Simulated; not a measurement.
Fractional charge and spin in the 6p shell of francium: the spin-up occupation runs from 2 to 3 and the spin-down occupation from 2 to 3; the fullest corner is Fr+, [Hg] 6p(up 3, down 3). Method: scalar-relativistic Kohn-Sham, PBE, spin-polarised, spherical densities, finite nucleus; Fermi nuclear charge, rms radius of each element as measured or else 0.836 A^(1/3) + 0.57 fm; computed with a radial shooting solver on a logarithmic mesh with Libxc functionals. Energy (eV) minus the two flat planes that join the four corners (they meet along the diagonal where the two added fractions sum to one electron); zero is where a piecewise linear energy would lie.

\begin{tabular}{lrrr}
down \ up & 2 & 2.5 & 3 \\ \hline
2 & 0.000 & -1.208 & 0.000 \\
2.5 & -1.208 & 0.182 & -1.127 \\
3 & 0.000 & -1.127 & 0.000 \\
\end{tabular}

Corners above the fullest one (they belong to Fr2+ and the next ion): (up 3, down 2) 21.868 eV, (up 2, down 3) 21.868 eV, (up 2, down 2) 53.809 eV. With half an added electron in each spin the energy lies 0.182 eV from the planes, and with half an added electron in spin up alone -1.208 eV. The planes are only a guide here: the flat-plane condition holds for ground states with one frontier orbital, while this shell is degenerate and averaged over m.

Timing: 6 timed runs behind this took 0.27 to 0.28 s of wall time each (median 0.28 s), on one thread (processor not recorded).
